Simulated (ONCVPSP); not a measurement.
# LDA (Perdew-Wang 92) ONCV dataset for At, scalar-relativistic all-electron reference.

The input file (ONCVPSP 4.0.1):

```
# ATOM AND REFERENCE CONFIGURATION
# atsym  z   nc   nv     iexc    psfile
  At 85.00   12    3  -001012      upf
#
#   n    l    f
    1    0    2.00
    2    0    2.00
    2    1    6.00
    3    0    2.00
    3    1    6.00
    3    2   10.00
    4    0    2.00
    4    1    6.00
    4    2   10.00
    4    3   14.00
    5    0    2.00
    5    1    6.00
    5    2   10.00
    6    0    2.00
    6    1    5.00
#
# PSEUDOPOTENTIAL AND OPTIMIZATION
# lmax
    2
#
#   l,   rc,      ep,       ncon, nbas, qcut
    0    1.80    0.00    4    7    4.20
    1    2.10    0.00    4    8    4.10
    2    1.30    0.00    3    8   11.10
#
# LOCAL POTENTIAL
# lloc, lpopt,  rc(5),   dvloc0
    4    5    1.30    3.00
#
# VANDERBILT-KLEINMAN-BYLANDER PROJECTORs
# l, nproj, debl
    0    2    1.40
    1    2    2.00
    2    2    1.20
#
# MODEL CORE CHARGE
# icmod, fcfact, rcfact
    0    0.00    0.00
#
# LOG DERIVATIVE ANALYSIS
# epsh1, epsh2, depsh
   -3.00    5.00    0.02
#
# OUTPUT GRID
# rlmax, drl
    6.00    0.01
#
# TEST CONFIGURATIONS
# ncnf
    4
# nvcnf
#   n    l    f
    3
    5    2   10.00
    6    0    2.00
    6    1    4.00
#
    3
    5    2   10.00
    6    0    2.00
    6    1    3.00
#
    3
    5    2   10.00
    6    0    2.00
    6    1    2.00
#
    3
    5    2    9.00
    6    0    2.00
    6    1    5.00
#
```

Command:

```bash
oncvpsp.x < At.dat > At.out
```

The program printed (shortened: citation, most of the input echo, consistency checks and plot data are left out):

```
ONCVPSP  (Optimized Norm-Conservinng Vanderbilt PSeudopotential)
scalar-relativistic version 4.0.1

#   n    l    f        energy (Ha)
    1    0    2.00    -3.5231924E+03
    2    0    2.00    -6.3876268E+02
    2    1    6.00    -5.4329903E+02
    3    0    2.00    -1.5583733E+02
    3    1    6.00    -1.2876719E+02
    3    2   10.00    -1.0242588E+02
    4    0    2.00    -3.6673992E+01
    4    1    6.00    -2.7809846E+01
    4    2   10.00    -1.7952549E+01
    4    3   14.00    -7.1604828E+00
    5    0    2.00    -6.8622469E+00
    5    1    6.00    -4.2962436E+00
    5    2   10.00    -1.4603595E+00
    6    0    2.00    -7.2257449E-01
    6    1    5.00    -2.5167989E-01

Reference configufation results
  iterations    24
  all-electron total energy (Ha)   -2.28559564D+04

Begin loop to  construct optimized pseudo wave functions
and semi-local pseudopoentials for all angular momenta

   Wellstate for l =  0  n =  7
     eigenvalue =   0.6774
     asymptotic potential =   1.1774
     half-point radius =  3.4569

Calculating optimized projector #   1

 for l=   0

    Fraction of norm inside rc  0.447203
    Optimizing pswf for qcut=   4.20 a_B^-1,  ecut=   8.82 Ha
    Residual kinetic energy error=  9.68D-04 Ha
 ERROR pspot:  first pseudo wave function has node,          program will stop
 ERROR pspot: try changing psp parameters for this l
```

The run stopped because the optimised pseudo-wave of the first projector has a node, so the radial equation cannot be inverted for a potential.

The run took about 0.31 s on one core of a shared server CPU.
